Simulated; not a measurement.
The first iterations of a band of AlH7N2O (11 atoms, charge 0, multiplicity 1).

Computed with RKS B3LYP-D4/6-31G*.

```json
{
 "movable images": "9",
 "climbing image": "yes",
 "spring": "5.0 eV/Å²",
 "optimiser": "quadratic models (default)",
 "start path": "through a guess of the saddle point",
 "force threshold": "0.03 eV/Å",
 "iteration limit": "60",
 "end points": "relaxed"
}
```

Initial state:

```xyz
11
Properties=species:S:1:pos:R:3
Al 0.158 -0.239 0.171
N 0.197 -0.138 2.035
H -0.619 0.255 2.497
H 1.015 0.250 2.497
N 1.604 0.342 -0.715
H 2.523 0.472 -0.312
H 1.672 0.351 -1.726
H -1.270 -0.153 -0.532
O 0.227 -2.250 0.566
H -0.613 -2.696 0.364
H 0.185 -1.938 1.524
```

Final state:

```xyz
11
Properties=species:S:1:pos:R:3
Al 0.065 -0.606 0.053
N 0.154 -0.221 2.070
H -0.677 0.247 2.430
H 0.969 0.357 2.276
N 1.575 0.165 -0.594
H 2.463 -0.317 -0.680
H 1.516 0.874 -1.316
H -1.283 0.142 -0.389
O 0.058 -2.331 0.368
H -0.013 -2.930 -0.385
H 0.252 -1.122 2.539
```

| iteration | highest image above the first end (eV) | largest band force component (eV/Å) |
| --- | --- | --- |
| 1 | 3.225 | 18.271 |
| 2 | 0.383 | 1.896 |
| 3 | 0.118 | 1.280 |
| 4 | 0.071 | 1.128 |
| 5 | 0.060 | 2.853 |

Does the band converge within its limit, and where does its top end?

The run converged. It ended after 15 iterations with the highest image 0.059 eV above the first end. A vibrational analysis at the climbing image gives one clearly imaginary mode, 766i cm⁻¹: a first-order saddle point. The orbitals stay closed-shell, which can raise the energy where a bond breaks towards radicals; this wasn't checked here.

Run time: 4.2 min on 1 thread of AMD EPYC 9R45 96-Core Processor (Zen 5) (shared host), peak memory 0.17 GiB.
